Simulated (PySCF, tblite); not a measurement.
Isomers of C3H6NSSi (doublet state), one GFN2-xTB conformer each. Single-point energies are computed at B3LYP/pcH-1 (PySCF, gas phase, no added dispersion term), electronic only. GFN2-xTB treats the open shell by occupation alone, and not every SCF solution was tested for stability.

Problem. Rank them by B3LYP/pcH-1 energy, lowest first (kcal/mol).
A. `[CH2:1][CH2:2][Si@@H:3]([SH:4])[C:5]#[N:6]` (doublet state) with H–C1–C2–Si3 -92° and 83°, C1–C2–Si3–S4 61°, C2–Si3–S4–H -33°
B. `[H]/[N:1]=[CH:2]\[CH:3]=[CH:4]/[S:5][SiH2:6]` (doublet state) with N1–C2–C3–C4 180°, C3–C4–S5–Si6 177°, C4–S5–Si6–H 48° and 173°
C. `[CH3:1][CH2:2][Si:3]([SH:4])[C:5]#[N:6]` (doublet state) with C1–C2–Si3–S4 -172°, C2–Si3–S4–H 169°
D. `[CH2:1]=[CH:2]/[CH:3]=[N:4]/[SiH:5][SH:6]` (doublet state) with C1–C2–C3–N4 180°, C3–N4–Si5–S6 179°, N4–Si5–S6–H -1°
E. `[CH3:1][CH:2][Si@H:3]([SH:4])[C:5]#[N:6]` (doublet state) with C1–C2–Si3–S4 37°, C2–Si3–S4–H 61°

Solution. C (0.0), E (9.7), A (14.4), D (24.4), B (39.2).

As drawn, the lowest has an S–H bond and an Si–C bond, which the highest lacks; the highest has an N–H bond, which the lowest lacks. Neighbours under 5.0 kcal/mol apart (C[CH][Si@H](S)C#N and [CH2]C[Si@@H](S)C#N) can change places with a better method, another conformer or zero-point energy. GFN2-xTB itself gives, in the same order: 30.3, 41.8, 48.6, 0.0, 33.9. GFN2-xTB puts C=C/C=N/[SiH]S lowest instead; measured from each level's own lowest isomer, the values differ by up to 34.2 kcal/mol ([CH2]C[Si@@H](S)C#N: 48.6 against 14.4).

Problem. What happens when harmonic zero-point energies from GFN2-xTB frequencies are added?

Solution. 
```json
{"SMILES": "CC[Si](S)C#N", "ZPE (kcal/mol)": "51.6", "electronic (kcal/mol)": "0.0", "with ZPE (kcal/mol)": "0.0"}
{"SMILES": "C[CH][Si@H](S)C#N", "ZPE (kcal/mol)": "48.1", "electronic (kcal/mol)": "9.7", "with ZPE (kcal/mol)": "6.2"}
{"SMILES": "[CH2]C[Si@@H](S)C#N", "ZPE (kcal/mol)": "47.6", "electronic (kcal/mol)": "14.4", "with ZPE (kcal/mol)": "10.3"}
{"SMILES": "C=C/C=N/[SiH]S", "ZPE (kcal/mol)": "49.3", "electronic (kcal/mol)": "24.4", "with ZPE (kcal/mol)": "22.0"}
{"SMILES": "[H]/N=C\\C=C/S[SiH2]", "ZPE (kcal/mol)": "49.7", "electronic (kcal/mol)": "39.2", "with ZPE (kcal/mol)": "37.3"}
```

The zero-point energies span 4.0 kcal/mol. The order is unchanged.

Wall times with 12 atoms in the input: PySCF (5 runs), 45 to 63 s each. They ran on one thread of Arm Neoverse V1 or Arm Neoverse V2. Each time covers all that its run computed. The hosts were shared, so the times are rough.
